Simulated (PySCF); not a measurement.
## Steps of a relaxation of [Er(C6H6)H2]+

[Er(C6H6)H2]+ (singlet in the valence; each metal's 4f electrons, 11 of them, lie in its core potential, out of spins and levels). PySCF 2.14.0, RKS B3LYP, Er lcecp-1-SVP with ECP57, C def2-SVP, H def2-SVP; non-relativistic Hamiltonian with scalar-relativistic core potentials where named; density fitting; no spin-orbit coupling. Origin of the start: displaced along the imaginary mode. Columns: position (Å) and force (eV/Å). Energies are counted from the last step; some of the 15 steps are shown. Forces carry noise of the integration grid, about 0.01 to 0.03 eV/Å.

Run from Python with OMP_NUM_THREADS=4. Where DIIS fails, smearing, a level shift and second-order steps follow.
It took 95 s on 4 threads of Arm Neoverse V1, with other jobs on the host, from the converged density of the start.

```xyz
15
step 0  E = 0.186 eV
Er    0.0000    0.0035   -0.8156     0.00    0.06   -0.21
C     1.2202    0.7023    1.7836     0.00    0.00    0.00
C     0.0000    1.4053    1.7830     0.00   -0.01    0.02
C    -1.2202    0.7023    1.7836     0.00    0.00    0.00
C    -1.2208   -0.7045    1.7793     0.00   -0.01   -0.01
C     0.0000   -1.4066    1.7730     0.00    0.00   -0.01
C     1.2208   -0.7045    1.7793     0.00   -0.01   -0.01
H     2.1679    1.2472    1.7999     0.00    0.00    0.00
H     0.0000    2.4988    1.8117     0.00    0.00    0.00
H    -2.1679    1.2472    1.7999     0.00    0.00    0.00
H    -2.1678   -1.2501    1.7908     0.00    0.00    0.00
H     0.0000   -2.5004    1.7902     0.00    0.00   -0.01
H     2.1678   -1.2501    1.7908     0.00    0.00    0.00
H     1.6458   -0.2500   -1.8443    -0.12   -0.02    0.12
H    -1.6458   -0.2500   -1.8443     0.12   -0.02    0.12
```

```xyz
15
step 5  E = 0.059 eV
Er    0.0000    0.2718   -0.8355     0.00   -0.18   -0.08
C     1.2193    0.7429    1.8065    -0.01    0.03   -0.04
C     0.0000    1.4428    1.8790     0.00    0.02   -0.03
C    -1.2193    0.7429    1.8065     0.01    0.03   -0.04
C    -1.2200   -0.6588    1.6774     0.00   -0.03   -0.08
C     0.0000   -1.3571    1.6126     0.00    0.00   -0.01
C     1.2200   -0.6588    1.6774     0.00   -0.03   -0.08
H     2.1669    1.2853    1.8706    -0.01   -0.02    0.00
H     0.0000    2.5302    2.0085     0.00   -0.05   -0.01
H    -2.1669    1.2853    1.8706     0.01   -0.02    0.00
H    -2.1652   -1.2046    1.6323     0.00    0.01   -0.01
H     0.0000   -2.4466    1.5205     0.00    0.01   -0.02
H     2.1652   -1.2046    1.6323     0.00    0.01   -0.01
H     1.5444   -0.6402   -1.5990    -0.10    0.10    0.19
H    -1.5444   -0.6402   -1.5990     0.10    0.10    0.19
```

```xyz
15
step 9  E = 0.004 eV
Er    0.0000    0.3374   -0.8012     0.00    0.01    0.21
C     1.2185    0.7477    1.7670     0.02   -0.03   -0.05
C     0.0000    1.4444    1.8633     0.00   -0.01    0.00
C    -1.2185    0.7477    1.7670    -0.02   -0.03   -0.05
C    -1.2196   -0.6525    1.6006     0.00    0.03    0.02
C     0.0000   -1.3482    1.5315     0.00   -0.03   -0.04
C     1.2196   -0.6525    1.6006     0.00    0.03    0.02
H     2.1669    1.2852    1.8463     0.00    0.01   -0.01
H     0.0000    2.5255    2.0297     0.00    0.00   -0.02
H    -2.1669    1.2852    1.8463     0.00    0.01   -0.01
H    -2.1646   -1.1958    1.5373     0.01    0.01    0.00
H     0.0000   -2.4337    1.4013     0.00    0.02    0.00
H     2.1646   -1.1958    1.5373    -0.01    0.01    0.00
H     1.5438   -0.7022   -1.2831     0.02   -0.01   -0.04
H    -1.5438   -0.7022   -1.2831    -0.02   -0.01   -0.04
```

Q: Where does the relaxation end?

A: It converges at step 14 in Cs:
```xyz
15
step 14  E = 0
Er    0.0000    0.3350   -0.7722
C     1.2191    0.7446    1.7645
C     0.0000    1.4410    1.8592
C    -1.2191    0.7446    1.7645
C    -1.2199   -0.6561    1.6062
C     0.0000   -1.3519    1.5368
C     1.2199   -0.6561    1.6062
H     2.1669    1.2843    1.8361
H     0.0000    2.5242    2.0116
H    -2.1669    1.2843    1.8361
H    -2.1643   -1.1995    1.5421
H     0.0000   -2.4367    1.4067
H     2.1643   -1.1995    1.5421
H     1.5528   -0.6840   -1.2894
H    -1.5528   -0.6840   -1.2894
```

Q: How did the contacts change?

A: 
| contact | start (Å) | end (Å) |
| --- | --- | --- |
| Er1–C6 (C6H6) | 2.948 | 2.860 |
| Er1–H14 (H) | 1.957 | 1.928 |
| Er1–H15 (H) | 1.957 | 1.928 |
| Er1–C2 (C6H6) | 2.955 | 2.844 |


An lcecp potential fixes the number of 4f electrons, so in runs with it no electron can move into or out of that shell.
